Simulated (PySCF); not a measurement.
Isomers C₅H₇FSi:

A. `C#C[Si@@H]1CC[C@@H]1F`
B. `C1=C[Si@H](C)C(F)=C1`
C. SMILES [SiH2]1C[C@@H](C#C)[C@@H]1F
D. `C[Si]1(F)C=CC=C1`
E. `FC1=C[SiH2]C=C1C`

Spectrum 1. 1H NMR (300 MHz, computed): δ 7.06 (m, 2H), 5.83 (m, 2H), 0.49 (m, 3H). 13C{1H} NMR (computed): δ 155.5 (CH), 133.3 (CH), -3.7 (CH3).

Spectrum 2. 1H NMR (300 MHz, computed): δ 5.29 (m, 1H), 5.16 (m, 1H), 2.89 (m, 1H), 2.72 (m, 1H), 2.25 (d, 1H), 1.47 (m, 1H), 1.12 (m, 1H). 13C{1H} NMR (computed): δ 108.9 (CH), 92.5 (CH), 85.3 (C), 34.2 (CH2), 7.5 (CH2).

Spectrum 3. 1H NMR (300 MHz, computed): δ 7.03 (m, 1H), 6.37 (m, 1H), 5.60 (m, 1H), 4.73 (m, 1H), 0.47 (d, 3H). 13C{1H} NMR (computed): δ 191.1 (C), 153.7 (CH), 129.3 (CH), 124.8 (CH), -7.0 (CH3).

Spectrum 4. 1H NMR (300 MHz, computed): δ 5.35 (m, 1H), 4.76 (m, 1H), 4.70 (m, 1H), 3.48 (m, 1H), 1.99 (d, 1H), 1.85 (m, 1H), 1.29 (m, 1H). 13C{1H} NMR (computed): δ 99.0 (CH), 92.8 (C), 79.1 (CH), 36.6 (CH), 11.8 (CH2).

Spectrum 5. 1H NMR (300 MHz, computed): δ 5.91 (m, 1H), 5.09 (m, 1H), 4.56 (m, 2H), 2.20 (s, 3H). 13C{1H} NMR (computed): δ 180.8 (C), 162.2 (C), 129.2 (CH), 99.7 (CH), 21.2 (CH3).

PySCF calculation with NMR shieldings at PBE0/pcSseg-1/GIAO and geometry: GFN2-xTB; one computed conformer, one averaged value for each set of equivalent atoms, gas phase, non-relativistic Hamiltonian.

Scale: 1H (σ = 31.72 ppm), 13C (σ = 186.93 ppm) vs TMS (reference shieldings calculated alike). Splittings of carbon signals by F and P are missing where no couplings were computed. Where no couplings were computed, multiplicities follow the n + 1 count of equivalent neighbours, and m marks all less simple cases (inequivalent or close neighbours, rings, F or P nearby). Shifts are as computed. Against solution values, carbons near 30 ppm lie about +3 ppm off and those near 130 ppm about +5 ppm. Of 1211 compounds with measured shifts, 218 miss one by over three times the rms of a fit or turn the order of signals round; such compounds aren't used in these exercises.

Question: Which spectrum belongs to which compound?

Answer: 1–D, 2–A, 3–B, 4–C, 5–E.

- Spectrum 1 (D): 3 13C signals; δC 155.5 is an alkene CH; δC 133.3 is an alkene CH.
- Spectrum 2 (A): 5 13C signals; δC 92.5 is an sp3 CH bonded to F and Si; δC 85.3 is an alkyne carbon.
- Spectrum 3 (B): 5 13C signals; δC 153.7 is an alkene CH; δC 129.3 is an alkene CH.
- Spectrum 4 (C): 5 13C signals; δC 99.0 is an sp3 CH bonded to F and Si; δC 92.8 is an alkyne carbon.
- Spectrum 5 (E): 5 13C signals; δC 162.2 is a fully substituted alkene carbon; δC 129.2 is an alkene CH.

Timing: 5 timed runs behind this (PBE0/pcSseg-1 NMR shielding; inputs of 14 atoms) needed 20 to 43 s of wall time each (median 37 s), on one thread of Arm Neoverse N1 or Arm Neoverse V1. The hosts were shared with other jobs, which can slow a run.
